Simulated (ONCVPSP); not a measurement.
# Logarithmic derivatives: radium, ONCV

```json
{"Element": "radium", "Generator": "ONCVPSP 4.0.1", "Type": "optimised norm-conserving Vanderbilt (ONCV)", "Functional": "PBE", "Relativity": "scalar-relativistic", "Frozen core": "[Xe] 4f14 5d10", "Valence charge": "10", "Reference configuration": "6s2 6p6 6d1 7s1", "Partial waves": "6s+7s: rc 2.65 bohr, ncon 5, nbas 9, qcut 5.2 1/bohr, 2 projectors; 6p: rc 2.35 bohr, ncon 4, nbas 9, qcut 3.8 1/bohr, 3 projectors, debl 0.4 Ha; 6d: rc 3.65 bohr, ncon 3, nbas 7, qcut 2.9 1/bohr, 2 projectors, debl 0.5 Ha", "Local potential": "polynomial inside 1.55 bohr (lpopt 5, dvloc0 4 Ha)", "Core correction": "none"}
```

In the p channel the program set the typed energies aside and used -0.594, 0.250, 0.650 Ha.

The phase is arctan(r·R′/R) of the radial function R(r), unwrapped; energies in Ha, scanned from -3 to 5 Ha. A pole is an energy at which the radial function vanishes at the test radius. The pseudo phase is shifted by a multiple of π to meet the all-electron one at the reference energy, and phase errors are pseudo minus all-electron; the curves can meet again beyond the range given. Levels narrower than the energy grid can be missing from the lists of poles.

```tsv
channel	radius (bohr)	reference energy (Ha)	poles, all-electron	poles, pseudo	unbroken range about the reference energy with phases within 0.05 rad	phase error 1 Ha above the reference energy (rad)
s	2.68	-0.11	-1.08, 2.72	-1.08, 1.73, 2.74	below 1.7	-0.002
p	2.38	-0.59	0.26	0.26	the whole range	+0.000
d	3.70	-0.04	-2.53, 0.30, 2.22	0.30, 2.21, 4.21	-2.5 to 3.0	-0.001
```

Note: no bound ghost flagged; GHOST(+) flagged for s at 48.2 eV, p at 182.9 eV.

Phases in the d channel:

| E (Ha) | all-electron | pseudo |
| --- | --- | --- |
| -2.98 | 1.445 | -1.697 |
| -2.54 | 1.431 | -1.709 |
| -2.10 | -1.726 | -1.726 |
| -1.66 | -1.750 | -1.750 |
| -1.22 | -1.790 | -1.790 |
| -0.78 | -1.874 | -1.874 |
| -0.34 | -2.231 | -2.231 |
| 0.10 | -4.494 | -4.494 |
| 0.54 | -4.870 | -4.870 |
| 0.98 | -5.937 | -5.938 |
| 1.42 | -7.619 | -7.619 |
| 1.86 | -7.788 | -7.789 |
| 2.30 | -7.867 | -7.869 |
| 2.74 | -7.945 | -7.957 |
| 3.18 | -8.145 | -8.325 |
| 3.62 | -10.407 | -10.787 |
| 4.06 | -10.852 | -10.962 |
| 4.50 | -10.935 | -11.078 |
| 4.94 | -10.978 | -13.166 |

The ONCVPSP run behind this took 4.1 s on one thread (processor not recorded). Command: `oncvpsp.x < Ra.dat > Ra.out`.
